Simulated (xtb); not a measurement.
H₂ClSi, charge +1, singlet, geometry from GFN2-xTB (a state made from the parent by changing its charge); GFN2-xTB (xtb).

xtb was given this input:
```
$ xtb mol.xyz --gfn 2 --chrg 1 --hess --json

# file mol.xyz
4

Si    -0.94269567     0.01012546    -0.02707879
Cl     0.98099277    -0.01053681     0.02817887
H     -1.72598901     1.23865864    -0.06654742
H     -1.75314884    -1.20128934    -0.03339030
```

Question: What does xtb print? Leave out banner, timings and long lists.

Answer: 
```
   ID    Z sym.   atoms
    1   14 Si     1
    2   17 Cl     2
    3    1 H      3, 4

           -------------------------------------------------
          |                Calculation Setup                |
           -------------------------------------------------

           -------------------------------------------------
          |                 G F N 2 - x T B                 |
           -------------------------------------------------

          ...................................................
          :                      SETUP                      :
          :.................................................:
          :  # basis functions                  22          :
          :  # atomic orbitals                  20          :
          :  # shells                            8          :
          :  # electrons                        12          :
          :  max. iterations                   250          :
          :  Hamiltonian                  GFN2-xTB          :
          :  restarted?                      false          :
          :  GBSA solvation                  false          :
          :  PC potential                    false          :
          :  electronic temp.          300.0000000     K    :
          :  accuracy                    1.0000000          :
          :  -> integral cutoff          0.2500000E+02      :
          :  -> integral neglect         0.1000000E-07      :
          :  -> SCF convergence          0.1000000E-05 Eh   :
          :  -> wf. convergence          0.1000000E-03 e    :
          :  Broyden damping             0.4000000          :
          :  net charge                          1          :
          :  unpaired electrons                  0          :
          ...................................................

 iter      E             dE          RMSdq      gap      omega  full diag
   1     -6.8927775 -0.689278E+01  0.192E+01    4.43       0.0  T
   2     -6.9150952 -0.223177E-01  0.136E+01    3.92       1.0  T
   3     -6.9159424 -0.847268E-03  0.381E+00    3.69       1.0  T
   4     -6.9195671 -0.362466E-02  0.130E+00    3.83       1.0  T
   5     -6.9200538 -0.486742E-03  0.242E-01    4.02       1.0  T
   6     -6.9200837 -0.298195E-04  0.205E-01    3.97       1.0  T
   7     -6.9201015 -0.178339E-04  0.253E-01    4.03       1.0  T
   8     -6.9198060  0.295470E-03  0.432E-01    3.90       1.0  T
   9     -6.9201222 -0.316173E-03  0.172E-01    3.95       1.0  T
[...]
         :: total energy              -6.886348059682 Eh    ::
[...]
          :  symmetry                              c2v      :
          :  rotational number                       2      :
          :  scaling factor                  1.0000000      :
          :  rotor cutoff                   50.0000000 cm⁻¹ :
          :  imag. cutoff                  -20.0000000 cm⁻¹ :
          :.................................................:

    mode    ω/cm⁻¹     T·S(HO)/kcal·mol⁻¹    T·S(FR)/kcal·mol⁻¹   T·S(vib)
   ------------------------------------------------------------------------
   ------------------------------------------------------------------------

   temp. (K)  partition function   enthalpy   heat capacity  entropy
                                   cal/mol     cal/K/mol   cal/K/mol   J/K/mol
 298.15  VIB   1.27                  388.498      3.908      1.772
         ROT  0.439E+04              888.752      2.981     19.649
         INT  0.556E+04             1277.250      6.889     21.421
         TR   0.514E+27             1481.254      4.968     38.442
         TOT                        2758.5039    11.8571    59.8630   250.4666

       T/K    H(0)-H(T)+PV         H(T)/Eh          T*S/Eh         G(T)/Eh
   ------------------------------------------------------------------------
    298.15    0.439596E-02    0.207529E-01    0.284428E-01   -0.768989E-02
   ------------------------------------------------------------------------

         :::::::::::::::::::::::::::::::::::::::::::::::::::::
         ::                  THERMODYNAMIC                  ::
         :::::::::::::::::::::::::::::::::::::::::::::::::::::
         :: total free energy          -6.894037947416 Eh   ::
         ::.................................................::
         :: total energy               -6.886348061049 Eh   ::
         :: zero point energy           0.016356983613 Eh   ::
         :: G(RRHO) w/o ZPVE           -0.024046869981 Eh   ::
         :: G(RRHO) contrib.           -0.007689886368 Eh   ::
         :::::::::::::::::::::::::::::::::::::::::::::::::::::

           -------------------------------------------------
          | TOTAL ENERGY               -6.886348061049 Eh   |
          | TOTAL ENTHALPY             -6.865595121683 Eh   |
          | TOTAL FREE ENERGY          -6.894037947416 Eh   |
          | GRADIENT NORM               0.000014895885 Eh/α |
          | HOMO-LUMO GAP               3.992594783621 eV   |
           -------------------------------------------------

normal termination of xtb
```
